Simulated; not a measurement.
Reactions of CH₆B₂O, SMILES `BCBO`.

Program: an electronic-structure code. Geometries: PBE0-D4/def2-TZVP. ΔE: electronic, gas phase. CCSD(T)/CBS adds triple-zeta CCSD(T) − MP2 to the extrapolated MP2 energy (def2 sets, frozen cores). This one scheme is used for every species. One conformer a species, not always the lowest.

(1) Order these by ΔE at CCSD(T)/CBS, lowest first. (Best estimate.)
A. `BCBO` + `C[SiH2]N[SiH3]` → `C[SiH2]BO` + `BCN[SiH3]`
B. `BCBO` → `BB(C)O`
C. `BCBO` + H₂O → `OBO` + `BC`
D. `BCBO` + `CN[SiH2]Cl` → `BN(C)[SiH2]Cl` + `CBO`
E. `BCBO` + ethane → `BCBCC` + H₂O
F. `BCBO` + `COC#N` → `BCOC#N` + `CBO`
G. `BCBO` + NH₃ → `BCBN` + H₂O
H. `BCBO` + `BC` → `BCCBO` + BH₃

Largest T1 diagnostic: 0.014, for `COC#N`.

Results:

(1) D (-1.31 eV), C (-1.21 eV), G (+0.01 eV), F (+0.10 eV), B (+0.47 eV), H (+0.85 eV), E (+1.43 eV), A (+1.98 eV).

Wall-clock times of runs on species here: PBE0-D4/def2-TZVP vibrational analysis (16 runs), 0.8 s to 3.1 min each. They ran on 2 to 4 threads of various AMD EPYC, Arm Neoverse and Intel Xeon processors (where recorded). Some shared hosts; development build.
